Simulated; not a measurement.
Q: Ionisation of neutral francium, [Rn] 7s1, to [Rn] as the strength of local exchange is varied. All-electron calculation, Dirac Kohn-Sham, Slater X-alpha exchange (alpha = 2/3 is LDA exchange), no correlation, spin-unpolarised, spherical densities, point nucleus. Program: a radial shooting solver on a logarithmic mesh with Libxc functionals.

alpha  E(Fr) (hartree)  exchange (hartree)  IE (eV)  -e of the level emptied (eV)  <r> of it (bohr)
0.582      -24254.8337           -358.0626    3.221                 1.431 (7s1/2)             5.935
0.741      -24352.8540           -457.7385    3.751                 1.902 (7s1/2)             5.505
0.86       -24426.4753           -532.8584    4.173                 2.291 (7s1/2)             5.232
1.029      -24531.4127           -640.3054    4.810                 2.893 (7s1/2)             4.900
x          -24307.1850           -411.2496    3.500                 1.676 (7s1/2)             5.695

Which alpha was used in the last row?

A: alpha = 0.667. NIST Atomic Spectra Database: 4.073 eV (measured). The Delta-SCF value meets it near alpha = 0.83. Spin polarisation and multiplet splitting are left out, so open shells lie too high by an amount that depends on their filling.

Beside tabulated values, note that spin-unpolarised runs miss the spin-polarisation part of the exchange energy of open shells.

Timing: 10 timed runs behind this took 0.16 to 0.19 s of wall time each (median 0.18 s), on one thread (processor not recorded).
